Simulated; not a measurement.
`[F][InH][SeH]` + `N#CO` → `N#C[O][InH][F]` + H₂Se at 500 K and 1 bar (ligand exchange at the In–Se bond).

Calculated with an electronic-structure code (gas phase, PBE0-D4/def2-TZVP geometries, no zero-point term in ΔE). CCSD(T)/CBS is the MP2 limit (def2-TZVPP, def2-QZVPP) plus CCSD(T) − MP2 in def2-TZVPP, frozen cores. This one scheme is used for every species. Elements past krypton have def2 core potentials. For In, Se outer-core shells are correlated without core-valence functions, which leaves a few kJ/mol of doubt a bond. Scalar relativity is left out up to krypton. One conformer a species, not always the lowest.

| species | CCSD(T)/CBS energy (Eh) | H − E (kJ/mol) | S (J/(mol·K)) |
| --- | --- | --- | --- |
| `[F][InH][SeH]` | -2691.57127 | 75.0 | 373.4 |
| `N#CO` | -168.48100 | 78.6 | 266.9 |
| `N#C[O][InH][F]` | -458.13560 | 92.2 | 402.6 |
| H₂Se | -2401.89790 | 53.1 | 237.8 |

H − E and S are ideal-gas, rigid-rotor, harmonic terms from PBE0-D4/def2-TZVP, for one conformer and one mirror image of each species. 1 Eh = 2625.50 kJ/mol, R = 8.31446 J/(mol·K).

Question: By hand: ΔE, ΔH, ΔS and ΔG.

Answer: ΔE = (-458.13560) + (-2401.89790) − (-2691.57127) − (-168.48100) = 0.01877 Eh = 49.3 kJ/mol. Δ(H − E) = 92.2 + 53.1 − 75.0 − 78.6 = -8.3, so ΔH = 41.0 kJ/mol. ΔS = 402.6 + 237.8 − 373.4 − 266.9 = 0.1 J/(mol·K). ΔG = 41.0 − 500 × (0.1)/1000 = 41.0 kJ/mol.

Question: By hand: the equilibrium constant, and the temperature at which ΔG would vanish if ΔH and ΔS stayed fixed.

Answer: log₁₀ K = −ΔG/(RT ln 10) = -4.3. ΔG = 0 at ΔH/ΔS = 410000 K, far beyond where these terms or the molecules hold.

The number of gas molecules stays the same, so ΔS is small and ΔH decides. A doubt of 5 kJ/mol in ΔE shifts log₁₀ K by 0.5 here. Other conformers and mirror images would add mixing entropy, several J/(mol·K) or more a flexible species. Modes under 60 cm⁻¹, often nearly free rotors, make the harmonic entropy too high. These are equilibria of isolated gas molecules and say nothing of rates. Largest T1 diagnostic: 0.017 (customary marks: 0.02 for closed shells, 0.045 for open ones).

Wall-clock times of runs on species here (3 to 6 atoms): PBE0-D4/def2-TZVPP single point (4 runs), 0.56 to 3.7 s each on 2 threads; CCSD(T)/def2-TZVPP single point (4 runs), 1.4 s to 2.7 min each on 2 threads, plus one NVIDIA H100 GPU for one of the runs; CCSD(T)/def2-QZVPP single point (3 runs), 7.5 to 18 s each on 2 threads, plus one NVIDIA H100 GPU for 2 of the runs; MP2/def2-QZVPP single point, 18 s on 2 threads; PBE0-D4/def2-TZVP relaxation (4 runs), 3.7 to 42 s each on 2 threads; PBE0-D4/def2-TZVP vibrational analysis (4 runs), 4.5 s to 2.2 min each on 2 threads. They ran on AMD EPYC 7R13 or Arm Neoverse V1. The hosts and some GPUs were shared, and the program was a development build.
